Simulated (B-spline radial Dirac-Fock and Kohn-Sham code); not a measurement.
These are calculated numbers from a radial atomic solver; the model is multi-electron Dirac-Fock with separately optimised hole states, Breit and Lamb-shift corrections added in first order. Free atoms and ions in their tabulated ground configurations, energies from the vacuum level.

**Question.** Order these levels by binding energy, lowest first.
A. Tc³⁺ 3s
B. Au⁶⁺ 4d3/2
C. Ac⁶⁺ 4d5/2
D. Hf⁷⁺ 4s
E. Hs⁷⁺ 4f7/2
F. I⁶⁺ 3d5/2

**Answer.** B (457.3 eV), A (593.5 eV), D (661.0 eV), F (707.4 eV), C (719.7 eV), E (935.5 eV).

**Question.** Order these levels by binding energy, lowest first.
A. Tc⁶⁺ 4p1/2
B. Fr⁺ 5d5/2
C. Tc⁵⁺ 4p3/2
D. Os⁶⁺ 5p3/2
E. Cd⁺ 4p3/2
F. Hg 4f5/2

**Answer.** B (68.45 eV), E (87.68 eV), F (108.9 eV), C (115.0 eV), D (132.9 eV), A (135.4 eV).
